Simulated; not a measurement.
Values are calculated unless marked as measured or tabulated.
Task: The mean radii <r> (bohr) of the occupied orbitals of an atom or ion are listed with their occupations. Code: a radial shooting solver on a logarithmic mesh with Libxc functionals. Model: scalar-relativistic Kohn-Sham, PBE, spin-polarised, spherical densities, point nucleus.

| orbital | occ. | <r> |
|---|---|---|
| 1s up | 1 | 0.009176 |
| 1s down | 1 | 0.009176 |
| 2s up | 1 | 0.03870 |
| 2s down | 1 | 0.03870 |
| 2p up | 3 | 0.04013 |
| 2p down | 3 | 0.04013 |
| 3s up | 1 | 0.1017 |
| 3s down | 1 | 0.1017 |
| 3p up | 3 | 0.1132 |
| 3p down | 3 | 0.1132 |
| 3d up | 5 | 0.1048 |
| 3d down | 5 | 0.1048 |
| 4s up | 1 | 0.2171 |
| 4s down | 1 | 0.2171 |
| 4p up | 3 | 0.2479 |
| 4p down | 3 | 0.2479 |
| 4d up | 5 | 0.2563 |
| 4d down | 5 | 0.2563 |
| 4f up | 7 | 0.2425 |
| 4f down | 7 | 0.2425 |
| 5s up | 1 | 0.4267 |
| 5s down | 1 | 0.4267 |
| 5p up | 3 | 0.5006 |
| 5p down | 3 | 0.5005 |
| 5d up | 5 | 0.5624 |
| 5d down | 5 | 0.5624 |
| 6s up | 1 | 0.8557 |
| 6s down | 1 | 0.8557 |
| 5f up | 7 | 0.6560 |
| 5f down | 7 | 0.6558 |
| 6p up | 3 | 1.078 |
| 6p down | 3 | 1.075 |
| 6d up | 5 | 1.465 |
| 6d down | 5 | 1.441 |
| 7s up | 1 | 2.000 |
| 7p up | 3 | 2.886 |
| 6f up | 1 | 16.01 |

Name the element and its charge. Open shells, if any, are filled with parallel spins first.

Result: Z = 115, moscovium, charge 0: Mc in [Rn] 5f14 6d10 7s1 7p3 6f1. The 1s radius gives Z: for a bare nucleus <r> = (2 gamma + 1)/(2Z) with gamma = sqrt(1 - (Z/c)^2), 0.009077 bohr for Z = 115, and screening makes it slightly larger (0.009176 here). The occupations add up to 115, and the charge is Z minus that.

Run time: the calculation behind this needed 0.74 s on one thread of Intel Xeon Platinum 8488C. The host was shared with other jobs.
